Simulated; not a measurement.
Problem. The mean radii <r> (bohr) of the occupied orbitals of an atom or ion are listed with their occupations. Method: Dirac Kohn-Sham, exchange-only PBE, spin-unpolarised, spherical densities, finite nucleus; Fermi nuclear charge, rms radius of each element as measured or else 0.836 A^(1/3) + 0.57 fm; computed with a radial shooting solver on a logarithmic mesh with Libxc functionals.

orbital  occ.      <r>
1s1/2       2  0.01505
2s1/2       2  0.06254
2p1/2       2  0.05103
2p3/2       4  0.06046
3s1/2       2   0.1618
3p1/2       2   0.1525
3p3/2       4   0.1692
3d3/2       4   0.1465
3d5/2       6   0.1515
4s1/2       2   0.3379
4p1/2       2   0.3349
4p3/2       4   0.3624
4d3/2       4   0.3532
4d5/2       6   0.3610
4f5/2       2   0.3341

Name the element and its charge. Open shells, if any, fill j = l - 1/2 first.

Solution. Z = 86, radon, charge +38: Rn38+ in [Kr] 4d10 4f2. The 1s radius gives Z: for a bare nucleus <r> = (2 gamma + 1)/(2Z) with gamma = sqrt(1 - (Z/c)^2), 0.01487 bohr for Z = 86, and screening makes it slightly larger (0.01505 here). The occupations add up to 48, and the charge is Z minus that.

The run behind this needed 0.1 s of wall time on one thread (processor not recorded).
